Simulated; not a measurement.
Reactions of `CC[NH][GaH2]`.

Computed with an electronic-structure code on PBE0-D4/def2-TZVP structures; ΔE is electronic, products minus reactants. CCSD(T)/CBS adds triple-zeta CCSD(T) − MP2 to the extrapolated MP2 energy (def2 sets, frozen cores). This one scheme is used for every species. DFT in def2-TZVPP. def2 core potentials past Kr. For Ga, I, Sn, Zr outer-core shells are correlated without core-valence functions, which leaves a few kJ/mol of doubt a bond. Scalar relativity is left out up to krypton. One conformer a species, not always the lowest.

| reaction | ωB97M-V (eV) | CCSD/CBS(def2) (eV) |
| --- | --- | --- |
| `CC[NH][GaH2]` + `CBS` → `CBSCC` + `[NH2][GaH2]` | -0.27 | -0.26 |
| `CC[NH][GaH2]` + `[OH][AlH2]` → `[AlH2][O][GaH2]` + `CCN` | -0.27 | -0.24 |
| `CC[NH][GaH2]` + ethanol → `CC[O][GaH2]` + `CCN` | -0.07 | -0.03 |
| `CC[NH][GaH2]` + `F[SiH2]N[SiH3]` → `F[SiH2][N]([SiH3])[GaH2]` + `CCN` | -0.05 | -0.05 |
| `CC[NH][GaH2]` + ethane → `[CH3][GaH2]` + ethylmethylamine | 0.92 | 0.97 |
| `CC[NH][GaH2]` + CH₃SH → `C[S][GaH2]` + `CCN` | -0.44 | -0.41 |
| `CC[NH][GaH2]` + `[CH3][Zr]([OH])([I])[I]` → `C[O][Zr]([CH3])([I])[I]` + `C[NH][GaH2]` | 0.50 | 0.51 |
| `CC[NH][GaH2]` + `F[SiH2][AlH2]` → `CC[SiH](F)[AlH2]` + `[NH2][GaH2]` | -0.71 | -0.69 |
| `CC[NH][GaH2]` + `OCC(F)(F)F` → `FC(F)(F)C[O][GaH2]` + `CCN` | -0.19 | -0.15 |
| `CC[NH][GaH2]` + `C[NH][SnH2][OH]` → `C[N](C)[SnH2][OH]` + `C[NH][GaH2]` | 0.40 | 0.40 |

Question: Give the CCSD(T)/CBS values in the same order. (Estimate.)

Answer: the program gave: -0.27, -0.21, -0.03, -0.06, 0.99, -0.41, 0.51, -0.69, -0.14, 0.39 eV.

Largest T1 diagnostic: 0.015, for `[AlH2][O][GaH2]`.

Wall times of runs on species here (5 to 14 atoms): PBE0-D4/def2-TZVPP single point (25 runs), 0.35 to 13 s each on 2 to 4 threads, plus one NVIDIA H100 GPU for 4 of the runs; PBE0-D4/def2-TZVP vibrational analysis (18 runs), 7.5 s to 5.7 min each on 2 to 4 threads, plus one NVIDIA H100 GPU for 2 of the runs. They ran on various AMD EPYC, Arm Neoverse and Intel Xeon processors (where recorded). Some hosts and some GPUs were shared, and the program was a development build.
